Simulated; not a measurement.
The structure below was handed to an optimiser as a first guess. C3H7Al2 (charge +1), drawn as [AlH2][C@@H]1[CH+][AlH][CH2]1.

```xyz
12

Al     2.0369    -0.3211     0.2792
C      0.1114    -0.5666    -0.2441
Al    -1.7735     1.0410    -0.2276
C     -0.2595     0.3927    -1.3562
C     -0.8747    -0.2631     0.8739
H      3.1901    -0.5532    -0.8002
H      2.4070     0.1372     1.7632
H     -0.0219    -1.6107    -0.6020
H     -2.9930     2.0714    -0.2252
H      0.1115     0.6036    -2.3533
H     -1.5169    -1.1350     1.1206
H     -0.4174     0.2039     1.7719
```
Charge +1, spin multiplicity 1.

Task: Where does a relaxation with PBE0-D3(BJ)/def2-TZVP, restricted take it?

Result: After 32 energy evaluations the energy has fallen by 279.1 kJ/mol and it rearranges. Against the intended bonding: No longer counted as bonds: Al1–C2 (2.01 → 2.95 Å). Newly counted as bonds: Al1–Al3 (4.08 → 2.68 Å), Al1–C4 (2.91 → 1.92 Å), C2–Al3 (2.48 → 2.19 Å), Al3–H7 (4.72 → 1.75 Å). The end point (C1): minimum.

Final geometry:
```xyz
12

Al     1.8786     0.5192    -0.3042
C     -0.6515    -1.0025    -0.3400
Al    -0.6747     1.0948     0.2818
C      0.3896    -0.4347    -1.0590
C     -0.8689    -0.7438     1.0677
H      3.4094     0.7854    -0.3401
H      0.9554     1.5457     0.7242
H     -1.4656    -1.4713    -0.8949
H     -1.5150     2.2960    -0.2364
H      0.3704    -0.6064    -2.1332
H     -1.8016    -1.0954     1.4923
H     -0.0262    -0.8869     1.7419
```

Bonds are judged by distance (1.2 times the sum of covalent radii, 1.32 for bridging hydrogen, 1.5 where pieces are held stiffly; atoms across a flat four-ring of two O, N, S or halogen bridges, and doubly bridged s-block atoms, are not joined).
